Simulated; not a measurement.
The rhenium ion Re9+, configuration [Kr] 4d10 4f14 5s2 5p4.

All-electron calculation, Dirac Kohn-Sham, SOGGA, spin-unpolarised, spherical densities, finite nucleus; open shells fill j = l - 1/2 first; Fermi nuclear charge, rms radius 5.3698 fm. Program: a radial shooting solver on a logarithmic mesh with Libxc functionals.

Energy parts (hartree):
total: -16687.4687
kinetic: 18863.3411
electron-nucleus: -41401.8135
Hartree: 6173.6758
exchange-correlation: -322.6721

Orbitals (lengths in bohr, moments of r in powers of bohr; r(90%) holds 90 % of the orbital's charge):
orbital	occ.	eigenvalue (hartree)	<r^2>	<1/r>	r(90%)	<r>
1s1/2	2	-2633.099	0.0004483	88.68	0.0329	0.01805
2s1/2	2	-460.5966	0.006822	21.63	0.118	0.07561
2p1/2	2	-441.1066	0.004860	21.60	0.104	0.06247
2p3/2	4	-388.2254	0.006058	18.04	0.115	0.07054
3s1/2	2	-110.5949	0.04450	7.940	0.290	0.1970
3p1/2	2	-101.8656	0.04076	7.858	0.281	0.1870
3p3/2	4	-90.37896	0.04731	6.936	0.302	0.2019
3d3/2	4	-75.66817	0.03658	6.832	0.275	0.1765
3d5/2	6	-73.17278	0.03837	6.615	0.281	0.1811
4s1/2	2	-27.14695	0.2193	3.343	0.633	0.4405
4p1/2	2	-23.49947	0.2255	3.234	0.647	0.4449
4p3/2	4	-20.81588	0.2602	2.912	0.695	0.4783
4d3/2	4	-14.81272	0.2811	2.702	0.738	0.4926
4d5/2	6	-14.31586	0.2938	2.626	0.754	0.5038
4f5/2	6	-6.72996	0.3840	2.211	0.913	0.5610
4f7/2	8	-6.63505	0.3940	2.182	0.925	0.5683
5s1/2	2	-8.03904	1.094	1.372	1.40	0.9905
5p1/2	2	-6.85209	1.249	1.271	1.51	1.056
5p3/2	2	-6.35772	1.418	1.173	1.60	1.127
5d3/2	0	-4.60345	1.950	0.9848	1.90	1.317
5d5/2	0	-4.52969	2.015	0.9664	1.93	1.339
5f5/2	0	-2.78233	3.827	0.7022	2.68	1.839
5f7/2	0	-2.77110	3.867	0.6994	2.69	1.849
6s1/2	0	-3.69801	4.133	0.6928	2.68	1.931
6p1/2	0	-3.26718	4.785	0.6446	2.89	2.075
6p3/2	0	-3.11117	5.245	0.6115	3.02	2.172

The highest occupied level is 5p3/2 at -173.00 eV. The electron density at the nucleus is 1.545e+06 e/bohr^3. For comparison, the ionisation energy in NIST's Atomic Spectra Database is 187 eV (theoretical). In exact Kohn-Sham theory the highest level is minus the ionisation energy, but local and semilocal functionals leave it too shallow, through self-interaction and a potential that decays too fast; potentials with the right tail come closer.

Beside tabulated values, note that spin-unpolarised runs miss the spin-polarisation part of the exchange energy of open shells.

The run behind this took 0.15 s of wall time on one thread (processor not recorded).
